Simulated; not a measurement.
Consider the redistribution: `B[SiH](F)CC` + `BrB1CN1` → `CC[SiH](F)Br` + `BB1CN1`.

Program: an electronic-structure code. Geometries: PBE0-D4/def2-TZVP. ΔE: electronic, gas phase. CCSD(T)/CBS adds triple-zeta CCSD(T) − MP2 to the extrapolated MP2 energy (def2 sets, frozen cores). DFT in def2-TZVPP. For Br outer-core shells are correlated without core-valence functions, which leaves a few kJ/mol of doubt a bond. Scalar relativity is left out up to krypton. One conformer a species, not always the lowest.

(1) Is it downhill or uphill in electronic energy at CCSD(T)/CBS, and by how much? (Best estimate.)

(2) What do these levels give: PBE-D4, r2SCAN-D4, MP2/def2-TZVPP, MP2/def2-QZVPP, HF/CBS(def2), CCSD/CBS(def2)? (Best estimate.)

Largest T1 diagnostic among the species: 0.015.

Results:

(1) Computed: Downhill: ΔE = -66.4 kJ/mol.

(2) The program gave: PBE-D4 -69.6, r2SCAN-D4 -74.8, MP2/def2-TZVPP -63.7, MP2/def2-QZVPP -67.5, HF/CBS(def2) -68.7, CCSD/CBS(def2) -66.7 kJ/mol.

In def2-TZVPP, CCSD(T) changes the Hartree–Fock value by +7.1 kJ/mol (the triples alone add +0.4 kJ/mol) and MP2 changes it by +3.8 kJ/mol.

Wall times of runs on species here (7 to 13 atoms): PBE-D4/def2-TZVPP single point (4 runs), 2.4 to 5.5 s each on 2 to 4 threads; PBE0-D4/def2-TZVP vibrational analysis (2 runs), 94 s to 1.7 min each on 2 threads. They ran on various AMD EPYC and Arm Neoverse processors. The hosts were shared, so the times are rough. The program was a development build.
